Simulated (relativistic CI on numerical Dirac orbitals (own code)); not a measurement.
Electric-dipole transitions in Md41+

Computed by Dirac-Coulomb-Breit CI, separate exchange-only KLI orbitals for each configuration, a model potential for QED, unscaled Slater integrals (own radial code, finite nucleus).

CI space (outside the closed core [Ar] 3d10 4s2): 4p⁶4d¹⁰4f¹⁴, 4p⁶4d¹⁰4f¹³5s, 4p⁶4d¹⁰4f¹²5s², 4p⁶4d¹⁰4f¹³5p, 4p⁶4d¹⁰4f¹²5s5p, 4p⁶4d¹⁰4f¹³5d, 4p⁶4d¹⁰4f¹²5p², 4p⁶4d¹⁰4f¹²5s5d, 4p⁶4d⁹4f¹⁴5s, 4p⁶4d⁹4f¹³5s², 4p⁶4d¹⁰4f¹²5p5d, 4p⁶4d¹⁰4f¹³5f, 4p⁶4d⁹4f¹³5s5p, 4p⁶4d⁹4f¹⁴5p, 4p⁶4d¹⁰4f¹³6s, 4p⁶4d¹⁰4f¹²5d², 4p⁶4d¹⁰4f¹³5g, 4p⁶4d⁹4f¹³5p², 4p⁶4d⁹4f¹³5s5d, 4p⁶4d¹⁰4f¹³6p, 4p⁶4d⁸4f¹⁴5s², 4p⁶4d⁹4f¹⁴5d, 4p⁵4d¹⁰4f¹³5s², 4p⁶4d¹⁰4f¹³6d, 4p⁶4d⁹4f¹³5p5d, 4p⁵4d¹⁰4f¹⁴5s, 4p⁶4d⁸4f¹⁴5s5p, 4p⁶4d¹⁰4f¹³6f, 4p⁵4d¹⁰4f¹³5s5p, 4p⁶4d⁹4f¹⁴5f, 4p⁶4d¹⁰4f¹³7s, 4p⁶4d⁹4f¹³5d², 4p⁶4d¹⁰4f¹³7p, 4p⁶4d⁸4f¹⁴5p², 4p⁶4d⁸4f¹⁴5s5d, 4p⁵4d¹⁰4f¹³5p². Levels of other configurations are missing.

| λ vac (Å) | Lower | Upper | A (s⁻¹) | gf | Branching (%) |
| --- | --- | --- | --- | --- | --- |
| 25.481 | 4p⁶4d¹⁰4f¹³5s ³F°3 [5] | 4p⁶4d⁹4f¹⁴5s ³D2 [118] | 5.50e+12 | 2.68e+00 | 93.3 |
| 28.582 | 4p⁶4d¹⁰4f¹³5s ¹F°3 [3] | 4p⁶4d⁹4f¹⁴5s ¹D2 [100] | 4.12e+12 | 2.52e+00 | 95.4 |
| 28.619 | 4p⁶4d¹⁰4f¹³5p ³G4 [7] | 4p⁶4d⁹4f¹⁴5p ³F°3 [137] | 3.95e+12 | 3.40e+00 | 90.6 |
| 28.626 | 4p⁶4d¹⁰4f¹³5p ³D3 [6] | 4p⁶4d⁹4f¹⁴5p ³P°2 [135] | 4.27e+12 | 2.62e+00 | 94.6 |
| 28.629 | 4p⁶4d¹⁰4f¹³5s ³F°4 [2] | 4p⁶4d⁹4f¹⁴5s ³D3 [99] | 3.97e+12 | 3.41e+00 | 92.3 |
| 28.795 | 4p⁶4d¹⁰4f¹³5p ³G5 [10] | 4p⁶4d¹⁰4f¹³6s ³F°4 [345] | 5.15e+12 | 5.76e+00 | 68.2 |
| 44.058 | 4p⁶4d¹⁰4f¹²5s5p ³I°7 [36] | 4p⁶4d¹⁰4f¹²5s5d ³K8 [325] | 2.36e+12 | 1.17e+01 | 98.3 |
| 44.368 | 4p⁶4d¹⁰4f¹³5p ³G4 [7] | 4p⁶4d¹⁰4f¹³5d ³G°4 [38] | 1.20e+12 | 3.20e+00 | 57.2 |
| 44.440 | 4p⁶4d¹⁰4f¹³5p ³D3 [6] | 4p⁶4d¹⁰4f¹³5d ³F°3 [35] | 1.53e+12 | 3.17e+00 | 75.4 |
| 44.773 | 4p⁶4d¹⁰4f¹³5p ³G3 [8] | 4p⁶4d¹⁰4f¹³5d ³H°4 [51] | 2.00e+12 | 5.41e+00 | 97.1 |
| 44.829 | 4p⁶4d¹⁰4f¹³5p ³G4 [7] | 4p⁶4d¹⁰4f¹³5d ³H°5 [34] | 2.00e+12 | 6.63e+00 | 97.4 |
| 45.129 | 4p⁶4d¹⁰4f¹³5p ³D3 [6] | 4p⁶4d¹⁰4f¹³5d ³P°2 [32] | 1.81e+12 | 2.76e+00 | 97.3 |
| 51.828 | 4p⁶4d¹⁰4f¹²5s² ¹I6 [26] | 4p⁶4d¹⁰4f¹²5s5p ¹I°6 [193] | 1.73e+12 | 9.05e+00 | 99.9 |
| 52.166 | 4p⁶4d¹⁰4f¹²5s² ³H6 [18] | 4p⁶4d¹⁰4f¹²5s5p ³H°6 [133] | 1.63e+12 | 8.65e+00 | 99.9 |
| 52.386 | 4p⁶4d¹⁰4f¹²5s² ³F4 [19] | 4p⁶4d¹⁰4f¹²5s5p ³G°5 [136] | 1.33e+12 | 6.01e+00 | 82.8 |
| 52.529 | 4p⁶4d¹⁰4f¹²5s² ³F4 [19] | 4p⁶4d¹⁰4f¹²5s5p ³F°4 [134] | 1.40e+12 | 5.23e+00 | 99.8 |
| 52.573 | 4p⁶4d¹⁰4f¹²5s² ³H4 [28] | 4p⁶4d¹⁰4f¹²5s5p ³I°5 [207] | 1.59e+12 | 7.24e+00 | 99.4 |
| 52.676 | 4p⁶4d¹⁰4f¹²5s² ³H5 [22] | 4p⁶4d¹⁰4f¹²5s5p ³I°6 [167] | 1.58e+12 | 8.53e+00 | 99.9 |
| 52.719 | 4p⁶4d¹⁰4f¹²5s² ¹I6 [26] | 4p⁶4d¹⁰4f¹²5s5p ¹K°7 [187] | 1.52e+12 | 9.49e+00 | 100.0 |
| 52.750 | 4p⁶4d¹⁰4f¹²5s² ³H6 [18] | 4p⁶4d¹⁰4f¹²5s5p ³I°7 [131] | 1.57e+12 | 9.81e+00 | 100.0 |
| 52.876 | 4p⁶4d¹⁰4f¹²5s² ³H6 [18] | 4p⁶4d¹⁰4f¹²5s5p ³G°5 [129] | 1.16e+12 | 5.35e+00 | 81.3 |
| 53.120 | 4p⁶4d¹⁰4f¹³5s ³F°4 [2] | 4p⁶4d¹⁰4f¹³5p ³F4 [13] | 6.88e+11 | 2.62e+00 | 59.7 |
| 53.777 | 4p⁶4d¹⁰4f¹³5s ¹F°3 [3] | 4p⁶4d¹⁰4f¹³5p ¹F3 [12] | 8.55e+11 | 2.60e+00 | 77.7 |
| 54.012 | 4p⁶4d¹⁰4f¹³5s ³F°4 [2] | 4p⁶4d¹⁰4f¹³5p ³G5 [10] | 1.11e+12 | 5.32e+00 | 100.0 |
| 54.016 | 4p⁶4d¹⁰4f¹³5s ³F°3 [5] | 4p⁶4d¹⁰4f¹³5p ³G4 [15] | 1.10e+12 | 4.34e+00 | 99.6 |
| 54.179 | 4p⁶4d¹⁰4f¹³5s ¹F°3 [3] | 4p⁶4d¹⁰4f¹³5p ¹D2 [11] | 1.04e+12 | 2.28e+00 | 99.5 |
| 65.019 | 4p⁶4d¹⁰4f¹³5d ³H°5 [34] | 4p⁶4d¹⁰4f¹³5f ³I6 [201] | 9.59e+11 | 7.90e+00 | 95.4 |
| 76.738 | 4p⁶4d¹⁰4f¹³5p ³G4 [15] | 4p⁶4d¹⁰4f¹³5d ³H°5 [90] | 5.58e+11 | 5.42e+00 | 99.6 |
| 76.749 | 4p⁶4d¹⁰4f¹³5p ³F4 [13] | 4p⁶4d¹⁰4f¹³5d ³G°5 [72] | 3.98e+11 | 3.87e+00 | 68.7 |
| 76.804 | 4p⁶4d¹⁰4f¹³5p ³G5 [10] | 4p⁶4d¹⁰4f¹³5d ³H°6 [62] | 5.51e+11 | 6.33e+00 | 99.9 |

Terms are leading LS components. Brackets give the number of a level in order of energy, since labels repeat. The list gives strong lines, with weight on those to low levels, without lines whose two gauges differ by over a factor of 2.5, among the lowest 400 of 5164 levels, so that lines to higher ones, which can be the strongest, are missing. Levels whose partners in the same complex of configurations lie outside the list can be far off, and so can their lines. Rates are taken at the computed energies, electric ones in the length gauge.

At this charge energies of transitions that change n are usually good to better than 1 %, and those within a shell (Δn = 0) to a few per cent.

LS names give the leading component of a level, which can be under half, so a name can repeat, a term be missing and a line seem to break the LS rules.

Time and hardware: the calculation behind this took 6 s (wall time) on one thread (processor not recorded).
